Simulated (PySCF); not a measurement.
Atoms are numbered as in `[CH3:1][O:2][C:3](=[O:4])[CH:5]1[CH2:6][CH2:7]1`; H(Xn) means a hydrogen on atom n. Ha(C6), Ha(C7) are cis to C3 on the ring; Hb(C6), Hb(C7) are trans to C3 on the ring.

All values are calculated (PySCF): geometry: GFN2-xTB, GIAO PBE0/pcSseg-1 shieldings. Non-relativistic, no solvent, rapidly exchanging positions averaged, one computed conformer.

δ = σ(ref) − σ, references computed at the same level: 13C (σref 186.93) and 1H (σref 31.72) vs TMS; 17O (σref 336.08) against H2O.

```
        atoms  nucleus  count  Hirshfeld charge  δ (ppm)
           C3      13C      1              0.21    182.9
           C1      13C      1             -0.04     54.1
Ha(C6)/Ha(C7)       1H      2              0.05        ?
        H(C1)       1H      3              0.05        ?
Hb(C6)/Hb(C7)       1H      2              0.05     0.79
        C6/C7      13C      2             -0.08     11.1
           O4      17O      1             -0.26    396.4
           C5      13C      1             -0.06        ?
           O2      17O      1             -0.10    194.4
        H(C5)       1H      1              0.05     1.62
```

**Question.** Fill in the missing shifts.

**Answer.** 
- C5: 15.5 ppm, three-membered-ring carbon; carbons of three-membered rings are unusually shielded
- H(C1): 3.87 ppm, hydrogen on a methyl carbon bonded to O; its carbon carries O, hence the downfield position
- Ha(C6)/Ha(C7): 0.96 ppm, hydrogen on a three-membered-ring carbon; cyclopropane-type protons are shielded by the ring

Shifts are as computed. Against solution values, carbons near 30 ppm lie about +3 ppm off and those near 130 ppm about +5 ppm. Of 1211 compounds with measured shifts, 218 miss one by over three times the rms of a fit or turn the order of signals round; such compounds aren't used in these exercises. Unscaled 17O shifts of doubly bonded oxygen tend to come out too high, by tens of ppm or more. Experimental scales use liquid or dissolved standards, which lie at an offset from isolated H2O (liquid H2O: subtract about 36 ppm).

Cost: the PBE0/pcSseg-1 NMR shielding run behind this (15 atoms in its input) took 14 s of wall time on one thread (processor not recorded).
